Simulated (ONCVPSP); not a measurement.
## PBEsol ONCV dataset for actinium, scalar-relativistic all-electron reference.

actinium (Ac), optimised norm-conserving Vanderbilt (ONCV), made with ONCVPSP 4.0.1 (PBEsol, scalar-relativistic). Core [Xe] 4f14 5d10, reference 6s2 6p6 6d1 7s2. Waves: 6s+7s: rc 2.80 bohr, ncon 5, nbas 8, qcut 3.8 1/bohr, 2 projectors; 6p: rc 2.05 bohr, ncon 3, nbas 8, qcut 4.6 1/bohr, 1 projector; 6d: rc 4.00 bohr, ncon 4, nbas 8, qcut 3.7 1/bohr, 2 projectors, debl 3.9 Ha; f scattering state at 0.17 Ha: rc 4.00 bohr, ncon 4, nbas 7, qcut 2.9 1/bohr, 2 projectors, debl 1 Ha. Local part: polynomial inside 1.90 bohr (lpopt 3, dvloc0 6 Ha). Core correction: Teter function, fcfact 5, rcfact 1.25.

In the f channel the program set the typed energies aside and used 0.000, 1.000 Ha.

Poles of the logarithmic derivatives, all-electron (AE) and pseudo (PS). Narrow ghost or core levels that the grid stepped over were put in at their known energies. s: poles at -1.4, 1.9 (AE) and -1.4, 1.9 (PS) Ha. p: poles at 0.7 (AE) and 0.7 (PS) Ha. d: poles at -2.9, 0.1, 1.6, 3.9 (AE) and 0.1, 1.6, 3.9 (PS) Ha. f: poles at 0.0, 1.1, 2.8 (AE) and 0.0, 1.1, 4.1 (PS) Ha. Test radii: s 2.85, p 2.08, d 4.06, f 4.06 bohr.

- Cutoffs needed: 9.2 Ha and 24 Ha (the cutoffs (Ha) at which the residual kinetic energy of the hardest occupied pseudo-wave falls to 1 and 0.1 mHa per electron)
- Ghost test: no bound ghost flagged; GHOST(+) flags only above 600 eV
- Configuration tests: 1 of 4 tests not solved or not reliable
- rms error of d²Exc/dni dnj: 4.34 mHa without and 0.27 mHa with the model core

Time and hardware: the ONCVPSP run behind this needed 6.5 s of wall time on one thread (processor not recorded).
